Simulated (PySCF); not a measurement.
**Structure elucidation problem**

An unknown has the formula C2H9F3OSi4. Its calculated NMR data are:

$^{1}$H NMR (400 MHz, computed): δ 4.74 (m, 1H), 3.84 (m, 3H), 3.71 (d, 3H), 3.62 (m, 1H), 3.51 (m, 1H).

$^{13}$C{$^{1}$H} NMR (computed): δ 244.4 (C), 124.8 (C).

- shielding tensors at PBE0/pcSseg-1 (GIAO)
- structure optimised with GFN2-xTB
- code: PySCF 2.14.0 with density-fitted response routines
- non-relativistic Hamiltonian, single conformer, one averaged value for each set of equivalent atoms, gas phase

Referencing at the same level of theory: $^{1}$H, $^{13}$C vs TMS.

Task: Propose a structure and justify it.

Result: 
Rings plus π bonds: 1 (no ring in the answer). 2 carbon signals for 2 carbons: no two carbons are equivalent. Carbon types of the structure: 2 × C, leaving 9 H on heteroatoms. δC 244.4: carbonyl carbon. δC 124.8: CF3 carbon; 3 electronegative neighbours deshield it. δH 4.74: hydrogen on a silicon bonded to C, 2 Si. δH 3.84, 3.71: hydrogen on a silicon bonded to Si. δH 3.62, 3.51: hydrogen on a silicon bonded to 2 Si.

These data were computed for `FC(C(=O)[Si@H]([SiH3])[SiH2][SiH3])(F)F`.

The shifts were computed for this structure.

Splittings by $^{19}$F in the carbon and heteronuclear signals aren't shown, as no couplings were computed. Shifts are as computed. Against solution values, carbons near 30 ppm lie about +3 ppm off and those near 130 ppm about +5 ppm. Of 1211 compounds with measured shifts, 218 miss one by over three times the rms of a fit or turn the order of signals round; such compounds aren't used in these exercises. Multiplicities follow the n + 1 count of equivalent neighbours, as no J values were calculated; m marks all less simple cases, F and P coupling included.

The PBE0/pcSseg-1 NMR shielding run behind this (19 atoms in its input) took 1.9 min of wall time on one thread of Arm Neoverse N1, with a peak memory of 1.1 GiB. The host was shared with other jobs, which can slow a run.
